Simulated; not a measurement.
Consider the substitution at a C–C bond: `CC(C)CF` + `[Cl][Al]([Cl])[SeH]` → `C[Se][Al]([Cl])[Cl]` + `CCCF`.

Program: an electronic-structure code. Geometries: PBE0-D4/def2-TZVP. ΔE: electronic, gas phase. CBS: MP2 limit from def2 TZ/QZ plus the TZ coupled-cluster correction, frozen cores. For Se outer-core shells are correlated without core-valence functions, which leaves a few kJ/mol of doubt a bond. Scalar relativity is left out up to krypton. Each species was taken in one conformer, which may not be the lowest.

```csv
species,CCSD(T)/CBS(def2) energy (Eh)
`CC(C)CF`,-257.42520
`[Cl][Al]([Cl])[SeH]`,-3563.06769
`C[Se][Al]([Cl])[Cl]`,-3602.32521
`CCCF`,-218.16231
```

**Question.** Work out ΔE.

**Answer.** ΔE = (-3602.32521) + (-218.16231) − (-257.42520) − (-3563.06769) = 0.00537 Eh = +14.1 kJ/mol.

Largest T1 diagnostic among the species: 0.010.

At CCSD(T), def2-SVP lies +16.7 kJ/mol from the extrapolated value and def2-TZVPP +1.0 kJ/mol. Leaving LDA and LC-ωPBE aside and taking each functional with its dispersion term where it has one, the values, not all of them listed here, spread over 9.5 kJ/mol, from BLYP-D4 to B97M-V. LDA lies +12.6 kJ/mol from PBE without D4. From BLYP to BHLYP (50 % exact exchange), in def2-TZVPP and without D4, ΔE moves by +8.1 kJ/mol.

Wall-clock times of runs on species here (5 to 14 atoms): LC-wPBE/def2-TZVPP single point (2 runs), 1.6 to 3.1 s each on 4 threads; PBE0-D4/def2-TZVP vibrational analysis (4 runs), 71 s to 3.3 min each on 2 to 4 threads. They ran on Arm Neoverse V1 or Intel Xeon Platinum 8175M (where recorded). Some hosts were shared with other jobs. The program was a development build.
